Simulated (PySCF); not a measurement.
# Ionising CaAt

UHF-CCSD(T); basis Ca def2-SVP, At def2-SVP with ECP60; scalar-relativistic core potentials; PySCF 2.14. Neutral (UHF): doublet (σ ↑), Re = 3.002 Å, ωe = 202 cm⁻¹, De = 2.41 eV.

CaAt⁺ (RHF): singlet (closed shell), Re = 2.858 Å, ωe = 249 cm⁻¹. The energies at the minima are -938.33596 hartree for CaAt and -938.11846 for CaAt⁺.

**Question.** Work out the adiabatic ionisation energy, without and with harmonic zero-point energies (1 hartree = 27.2114 eV, 1 eV = 8065.5 cm⁻¹), and the change of the bond length.

**Answer.** At CCSD(T): 0.21750 hartree = 5.918 eV between the minima; the zero-point term (249.0 − 202.0)/2 cm⁻¹ = +0.003 eV makes it 5.921 eV. Re changes by -14.4 pm against the neutral. The electron leaves a σ orbital, and the shorter bond of the ion fits an antibonding orbital, or a change in how ionic the bond is.

Correlated steps freeze 9 core orbitals. Correlated levels converge slowly with the basis: in double zeta they bind strong bonds too weakly, by up to about 1 eV, and carry superposition errors of some tenths. These are scalar-relativistic numbers at best; spin–orbit coupling would shift them, the dissociation energy most. States were picked by a PBE0 search and need not be the measured ground states.

Neutral and ion stand on different kinds of reference determinant, which adds to the error of the difference.
